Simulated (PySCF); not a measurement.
## Correlation energy of Hs⁷⁰⁺ (hassium, charge +70)

Starting occupation: [Kr] 4d2, 4d3/2 with m_j = +1/2, +3/2. Computed with PySCF 2.14 in an uncontracted even-tempered set (15 s from 14 bohr⁻², ratio 2.8; 14 p from 19 bohr⁻², ratio 2.8; 9 d from 19 bohr⁻², ratio 2.8; 3 f from 67 bohr⁻², ratio 3), with X2C-1e with screened-nucleus spin-orbit coupling, Gaussian nucleus. Frozen: [Ar] 3d10; 10 electrons correlated; the 86 highest virtual spinors left out.

MP2 pair energies summed by pair of shells (mhartree):

```
       pair   energy  share (%)
4p3/2-4p3/2  -112.07       41.2
4p1/2-4p3/2   -47.02       17.3
4d3/2-4p3/2   -41.47       15.2
4d3/2-4p1/2   -18.13        6.7
4p3/2-4s1/2   -15.81        5.8
4p1/2-4s1/2   -10.48        3.8
4d3/2-4s1/2   -10.20        3.7
4s1/2-4s1/2    -6.78        2.5
4p1/2-4p1/2    -6.05        2.2
4d3/2-4d3/2    -4.29        1.6
```

Total MP2 correlation energy: -272.29 mhartree.

At this charge the one-electron X2C treatment keeps the bare 1/r₁₂, with no two-electron picture change or Breit term. The effect here is smaller than on the frozen 1s shell.

Run time: the PySCF run behind this needed 0.24 s on one thread of AMD EPYC 9R45. The host was shared with other jobs. Work shared with other runs, such as the integrals, isn't counted.
